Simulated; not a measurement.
Exchange energies: the exact (Fock) value of the Kohn-Sham orbitals and density-functional approximations, in hartree. Species: No61+ [Kr] 4d5; Ag [Kr] 4d10 5s1; Pb4+ [Xe] 4f14 5d10. Calculated with a radial shooting solver on a logarithmic mesh with Libxc functionals: non-relativistic Kohn-Sham, exchange-only PBE, spin-polarised, spherical densities, point nucleus. Every spin shell is full or empty, so the densities are truly spherical. Functionals are evaluated on that one density, not self-consistently.

exact: No61+ -368.926; Ag -143.808; Pb4+ -358.128
LDA: No61+ -352.51; Ag -136.73; Pb4+ -344.54
B88: No61+ -369.22; Ag -143.92; Pb4+ -358.25
PBE: No61+ -367.51; Ag -143.27; Pb4+ -356.80
RPBE: No61+ -368.24; Ag -143.56; Pb4+ -357.23
PW91: No61+ -368.98; Ag -143.87; Pb4+ -358.17
PW86: No61+ -367.83; Ag -143.66; Pb4+ -356.59
SOGGA: No61+ -361.28; Ag -140.53; Pb4+ -351.62
B86b: No61+ -368.96; Ag -143.89; Pb4+ -358.01
EV93: No61+ -367.94; Ag -143.51; Pb4+ -356.21
TPSS: No61+ -367.57; Ag -143.50; Pb4+ -356.49
SCAN: No61+ -369.09; Ag -144.12; Pb4+ -358.25
MS2: No61+ -366.56; Ag -143.06; Pb4+ -355.66
Tao-Mo: No61+ -365.89; Ag -142.74; Pb4+ -355.06

Cost: 3 timed runs behind this needed 0.23 to 0.36 s of wall time each, on one thread (processor not recorded).
